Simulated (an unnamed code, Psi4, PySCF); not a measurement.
C₄H₁₁AlClN (SMILES CC[N](C)[Al]([CH3])[Cl]), singlet, geometry from GFN2-xTB (such geometries of metal compounds can be far from the true shape), atoms displaced at random by about 0.03 Å a coordinate. Base run: PBE/STO-3G, gradient run with PySCF.

PySCF was given this input:
```python
from pyscf import gto, scf, dft

mol = gto.M(
    atom='''
Al   -0.809915    0.289023   -0.496762
Cl   -1.930672   -1.260735    0.141456
C    -1.289433    1.373031   -2.093357
H    -0.611022    1.348405   -2.822790
H    -1.381373    2.426472   -1.782738
H    -2.217628    0.983522   -2.466772
N     0.817843    0.506910    0.395118
C     1.680287    1.568886   -0.088706
C     1.304743   -0.326168    1.441757
C     2.462761   -1.240132    1.026441
H     2.656017    1.196538   -0.447817
H     1.961174    2.304920    0.734479
H     1.203261    2.150221   -0.854941
H     1.663399    0.440173    2.231473
H     0.504057   -0.825002    1.886210
H     3.377790   -0.663857    0.684808
H     2.717656   -1.777905    1.895307
H     2.166677   -1.823911    0.214432
''',
    basis='sto-3g',
    charge=0,
    spin=0,
    verbose=4,
)

mf = dft.RKS(mol)
mf.xc = 'pbe'
mf.kernel()
g = mf.nuc_grad_method()
grad = g.kernel()
```

Programs used: unnamed code, Psi4, PySCF; a row that names a program was run with it.

The coordinate followed is z of atom 1.

The base run was repeated with changes; each row names its change, and settings that it needs were set with it.

| change | dE/dx (Eh/bohr) | net force (Eh/bohr) |
|---|---|---|
| base | 0.010855 | 0.000079 |
| grids.level = 1; grid_response = off | 0.010890 | 0.000862 |
| finite difference step (bohr) = 1e-3; conv_tol = 1e-11 | 0.010872 | - |
| finite difference step (bohr) = 1e-5; conv_tol = 1e-11 | 0.010872 | - |
| finite difference step (bohr) = 1e-4; conv_tol = 1e-11 | 0.010872 | - |
| conv_tol = 1e-11 | 0.010855 | 0.000079 |
| code = unnamed | 0.010847 | 0.000000 |
| grids.level = 1; grid_response = on | 0.010925 | 0.000000 |
| conv_tol = 1e-4 | 0.010981 | 0.000079 |
| code = psi4 | 0.010823 | 0.000244 |
| grids.level = 5; grid_response = on | 0.010842 | 0.000000 |
| grids.level = 0; grid_response = on | 0.011144 | 0.000000 |

The net force is zero for an exact gradient.
